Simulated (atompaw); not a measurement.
## antimony: PAW (atompaw) pseudisation with LDA (PW92), scalar-relativistic reference atom.

The input file (atompaw 4.2.0.5):

```
Sb 51
LDA-PW scalarrelativistic loggrid 1500 logderivrange -5 5 251
5 5 4 0 0 0
5 0 1.5
5 1 3.5
0 0 0
c
c
c
c
v
c
c
c
v
c
v
2
2.25 1.65 2.00 1.45
y
-0.55
n
y
2.65
n
y
2.5
n
custom polynom vanderbiltortho besselshape
3 -0.5 troulliermartins
2.25
2.25
2.25
2.25
2.25
2.25
PWSCFOUT
UPFDX 0.0125d0 UPFXMIN -7.d0 UPFZMESH 51.d0
END
```

Command:

```bash
atompaw < Sb.input > Sb.log
```

The program printed (summary file):

```
Completed calculations for Sb (AE)

 Exchange-correlation type: LDA, Perdew-Wang correlation

 Radial integration grid is logarithmic
 r0 =   1.7079462E-04 h =   8.7105254E-03   n =      1500 rmax =   8.0000000E+01

 Scalar relativistic calculation

 AEatom converged in  32 iterations
   nz     =  51.00
   delta  =       8.832831300674E-17

 All Electron Orbital energies:
  n  l      occupancy      energy
  1  0      2.0000000E+00 -2.2249183E+03
  2  0      2.0000000E+00 -3.3868127E+02
  3  0      2.0000000E+00 -6.6404449E+01
  4  0      2.0000000E+00 -1.0968239E+01
  5  0      1.5000000E+00 -9.9190585E-01
  2  1      6.0000000E+00 -3.0423568E+02
  3  1      6.0000000E+00 -5.5175157E+01
  4  1      6.0000000E+00 -7.5215993E+00
  5  1      3.5000000E+00 -3.8824110E-01
  3  2      1.0000000E+01 -3.7988409E+01
  4  2      1.0000000E+01 -2.5181235E+00

 Total energy
   Total                    :   -12951.63570252128375

 ---
 Completed calculations for Sb (SC)

 Exchange-correlation type: LDA, Perdew-Wang correlation

 Radial integration grid is logarithmic
 r0 =   1.7079462E-04 h =   8.7105254E-03   n =      1500 rmax =   8.0000000E+01

 Scalar relativistic calculation

 SCatom converged in   2 iterations
   nz     =  51.00
   delta  =       3.006130442240E-17

 Valence Electron Orbital energies:
  n  l      occupancy      energy
   5  0      1.5000000E+00 -9.9190585E-01
   5  1      3.5000000E+00 -3.8824110E-01
   4  2      1.0000000E+01 -2.5181235E+00

 Total energy
   Total                    :   -12951.63570252355385
   Valence                  :     -464.19884425788365

 PAW parameters:
       lmax =            2
         rc =    2.2690213437480566
        irc =         1091
   rc_shape =    1.6582154166962007
    rc_vloc =    2.0085066673786489
    rc_core =    1.4550928549918656
   Vloc: Norm-conserving Troullier-Martins with l= 3;e=  -5.0000E-01
   Projector type: polynomial pseudization + Vanderbilt ortho.
   Bessel compensation charge shape zeroed at   1.6582E+00

 Number of basis functions     6
 No.   n  nodes  l      Energy         Cp coeff         Occ
  1    5    4    0   -0.9919059E+00  0.6694334E+03  0.1500000E+01
  2  999    5    0   -0.5500000E+00  0.1771425E+03  0.0000000E+00
  3    5    3    1   -0.3882411E+00  0.6163536E+02  0.3500000E+01
  4  999    4    1    0.2650000E+01  0.1945826E-01  0.0000000E+00
  5    4    1    2   -0.2518124E+01  0.3394315E+01  0.1000000E+02
  6  999    2    2    0.2500000E+01 -0.7059034E+00  0.0000000E+00

 Eigenvalues of overlap operator (in the basis of projectors):
    1        1.08289972E-03
    2        7.82506964E-03
    3        1.38031155E+00
    4        4.26177797E+02
    5        5.62851109E+03
    6        7.21659684E+03

 Orbital leakage outside PAW augmentation regions
   orb  is_core?  %out_of_sphere
   1 0    T           0.00
   2 0    T           0.00
   3 0    T           0.00
   4 0    T           0.01
   5 0    F          41.26
   2 1    T           0.00
   3 1    T           0.00
   4 1    T           0.07
   5 1    F          67.31
   3 2    T           0.00
   4 2    F           1.32

 Summary of PAW energies
   Total valence energy     :   -464.19885724318090
   Smooth energy            :     35.75273936555012
   One center               :   -499.95159660873099
   Smooth kinetic           :     13.63743662855516
   Vloc energy              :     -4.06045599463578
   Smooth exch-corr         :     -9.60506773121748
   One-center xc            :   -319.47891006528749
```

Note: ghost states, extra bound levels that the all-electron valence spectrum of the same l lacks: s at -2573.7 eV, p at -95.3 eV. A true bound ghost makes a file unfit for plane-wave use.

The run took about 4.1 s on one core of a shared server CPU.
